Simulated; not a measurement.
Harmonic frequencies (cm⁻¹) at PBE0-D4/def2-TZVP from the program: 40, 46, 102, 328, 514, 634, 646, 714, 751, 850, 868, 871, 875, 947, 977, 1073, 2161, 2181, 2189, 2233, 2267.

Each molecule was computed in one conformer, which needn't be the lowest.

**Question.** Which molecule is it?
A. `[OH][GeH]([F])[SiH3]`
B. `F[SiH2][O][GeH3]`
C. `[F][GeH2][O][SiH3]`
D. `F[Si](F)(Cl)N[SiH2]Cl`

**Answer.** B.

Wall-clock times of runs on species here: PBE0-D4/def2-TZVP vibrational analysis (4 runs), 94 s to 3.3 min each. They ran on 3 to 4 threads of Arm Neoverse V1 or Arm Neoverse V2 (where recorded), plus one NVIDIA H100 GPU for one of the runs. Some shared hosts and GPUs; development build.
